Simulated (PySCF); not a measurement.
The aim was a calculation of BBr₃, charge -1, doublet, geometry from GFN2-xTB (a state made from the parent by changing its charge; the spin is typed, not shown lowest) (in this run its highest filled SCF level lies above zero, so its values depend strongly on the basis, on diffuse functions most of all) with SVWN5/6-31G (PySCF).

Input for PySCF:
```python
from pyscf import gto, scf, dft

mol = gto.M(
    atom='''
B     0.02149908   -0.02457271   -0.04758981
Br   -1.60547699   -1.16290569   -0.12149488
Br    0.01555139    1.76890099   -0.90300304
Br    1.58685430   -0.60248491    1.03129646
''',
    basis='6-31g',
    charge=-1,
    spin=3,
    verbose=4,
)

mf = dft.UKS(mol)
mf.xc = 'lda,vwn'
mf.kernel()
mf.analyze()
```

What the program printed (banner, timings and long lists left out):

```
PySCF version 2.14.0

[INPUT] verbose = 4
[INPUT] num. atoms = 4
[INPUT] num. electrons = 111
[INPUT] charge = -1
[INPUT] spin (= nelec alpha-beta = 2S) = 3
[INPUT] symmetry False subgroup None
[INPUT] Mole.unit = angstrom
[INPUT] Symbol           X                Y                Z      unit          X                Y                Z       unit  Magmom
[...]
nuclear repulsion = 705.133606609206
number of shells = 38
number of NR pGTOs = 292
number of NR cGTOs = 90
basis = 6-31g
ecp = {}

******** <class 'pyscf.dft.uks.UKS'> ********
method = UKS
initial guess = minao
damping factor = 0
level_shift factor = 0
DIIS = <class 'pyscf.scf.diis.CDIIS'>
diis_start_cycle = 1
diis_space = 8
diis_damp = 0
SCF conv_tol = 1e-09
SCF conv_tol_grad = None
SCF max_cycles = 50
direct_scf = True
direct_scf_tol = 1e-13
number electrons alpha = 57  beta = 54
XC library pyscf.dft.libxc version 7.1.2
    S. Lehtola, C. Steigemann, M. J. T. Oliveira, and M. A. L. Marques,  SoftwareX 7, 1–5 (2018)
XC functionals = lda,vwn
    P. A. M. Dirac,  Math. Proc. Cambridge Philos. Soc. 26, 376 (1930)
    F. Bloch,  Z. Phys. 57, 545 (1929)
    S. H. Vosko, L. Wilk, and M. Nusair,  Can. J. Phys. 58, 1200 (1980)
radial grids:
    Treutler-Ahlrichs [JCP 102, 346 (1995); DOI:10.1063/1.469408] (M4) radial grids

becke partition: Becke, JCP 88, 2547 (1988); DOI:10.1063/1.454033
pruning grids: <function nwchem_prune>
grids dens level: 3
symmetrized grids: False
atomic radii adjust function: <function treutler_atomic_radii_adjust>
small_rho_cutoff = 0
Set gradient conv threshold to 3.16228e-05
tot grids = 75320
init E= -7732.41622856848

cycle= 1 E= -7735.10386131038  delta_E= -2.69  |g|= 0.268  |ddm|= 4.69

cycle= 2 E= -7735.07824693266  delta_E= 0.0256  |g|= 0.334  |ddm|= 2.88

cycle= 3 E= -7735.15256913161  delta_E= -0.0743  |g|= 0.0391  |ddm|= 1.79

cycle= 4 E= -7735.15333464819  delta_E= -0.000766  |g|= 0.0147  |ddm|= 0.109

cycle= 5 E= -7735.15342987279  delta_E= -9.52e-05  |g|= 0.00507  |ddm|= 0.0544

cycle= 6 E= -7735.15323533293  delta_E= 0.000195  |g|= 0.0136  |ddm|= 0.0767

cycle= 7 E= -7735.1534607284  delta_E= -0.000225  |g|= 0.000356  |ddm|= 0.0565

cycle= 8 E= -7735.15345797548  delta_E= 2.75e-06  |g|= 0.00154  |ddm|= 0.00752

cycle= 9 E= -7735.15346085734  delta_E= -2.88e-06  |g|= 7.83e-05  |ddm|= 0.00669

cycle= 10 E= -7735.15346086401  delta_E= -6.67e-09  |g|= 3.84e-06  |ddm|= 0.000352

cycle= 11 E= -7735.15346086404  delta_E= -2.91e-11  |g|= 1.89e-06  |ddm|= 7.49e-05

[...]
converged SCF energy = -7735.15346086404  <S^2> = 3.7523826  2S+1 = 4.0011911
Total Energy =                       -7735.153460864041335
[...]
spin_pop of  2 Br 2pz       0.00000
spin_pop of  2 Br 3px       0.00009
spin_pop of  2 Br 3py       0.00002
spin_pop of  2 Br 3pz       0.00002
spin_pop of  2 Br 4px       0.29263
spin_pop of  2 Br 4py       0.08145
spin_pop of  2 Br 4pz       0.08205
spin_pop of  2 Br 5px       0.00025
spin_pop of  2 Br 5py       0.01882
spin_pop of  2 Br 5pz       0.00644
spin_pop of  2 Br 3dxy      0.00000
spin_pop of  2 Br 3dyz      0.00004
spin_pop of  2 Br 3dz^2     0.00002
spin_pop of  2 Br 3dxz      0.00000
spin_pop of  2 Br 3dx2-y2    0.00004
spin_pop of  2 Br 4dxy      0.00001
spin_pop of  2 Br 4dyz      0.00019
spin_pop of  2 Br 4dz^2     0.00005
spin_pop of  2 Br 4dxz      0.00000
spin_pop of  2 Br 4dx2-y2    0.00019
spin_pop of  3 Br 1s        0.00000
spin_pop of  3 Br 2s        0.00000
spin_pop of  3 Br 3s        0.00002
spin_pop of  3 Br 4s        0.01158
spin_pop of  3 Br 5s        0.00059
spin_pop of  3 Br 2px       0.00000
spin_pop of  3 Br 2py       0.00000
spin_pop of  3 Br 2pz       0.00000
spin_pop of  3 Br 3px       0.00003
spin_pop of  3 Br 3py       0.00008
spin_pop of  3 Br 3pz       0.00002
spin_pop of  3 Br 4px       0.13084
spin_pop of  3 Br 4py       0.25672
spin_pop of  3 Br 4pz       0.06858
spin_pop of  3 Br 5px       0.01536
spin_pop of  3 Br 5py       0.00255
spin_pop of  3 Br 5pz       0.00760
spin_pop of  3 Br 3dxy      0.00002
spin_pop of  3 Br 3dyz      0.00000
spin_pop of  3 Br 3dz^2     0.00002
spin_pop of  3 Br 3dxz      0.00004
spin_pop of  3 Br 3dx2-y2    0.00002
spin_pop of  3 Br 4dxy      0.00010
spin_pop of  3 Br 4dyz      0.00002
spin_pop of  3 Br 4dz^2     0.00006
spin_pop of  3 Br 4dxz      0.00018
spin_pop of  3 Br 4dx2-y2    0.00009
 ** Mulliken Spin Density (per atom)  **
spin density of  0 B =      1.51646
spin density of  1 Br =      0.49451
spin density of  2 Br =      0.49451
spin density of  3 Br =      0.49451
 ** Mulliken pop alpha/beta on meta-lowdin orthogonal AOs **
 ** Mulliken pop       alpha | beta **
In total            57.00000 | 54.00000
 ** Mulliken atomic charges   ( Nelec_alpha | Nelec_beta ) **
charge of  0B =     -0.68702  (     3.60174      2.08528 )
charge of  1Br =     -0.10433  (    17.79942     17.30491 )
charge of  2Br =     -0.10433  (    17.79942     17.30491 )
charge of  3Br =     -0.10432  (    17.79942     17.30490 )

WARN: System has nonzero charge -1; the dipole moment is origin-dependent.
Location of origin: [0. 0. 0.]

Dipole moment(X, Y, Z, Debye): -0.03272,  0.03739,  0.07251
```

Task: Diagnose this run.

Result: The spin was typed as 3, another state of the same parity. The run ends without an error, but with the wrong result: -7735.15346 Eh against -7735.36684 Eh for the correct input (133.9 kcal/mol). Signs: electrons (alpha, beta) 57, 54 in place of 56, 55; <S^2> 3.75 in place of 0.75. Mend: spin=1.
```diff
     charge=-1,
-    spin=3,
+    spin=1,
 )
```
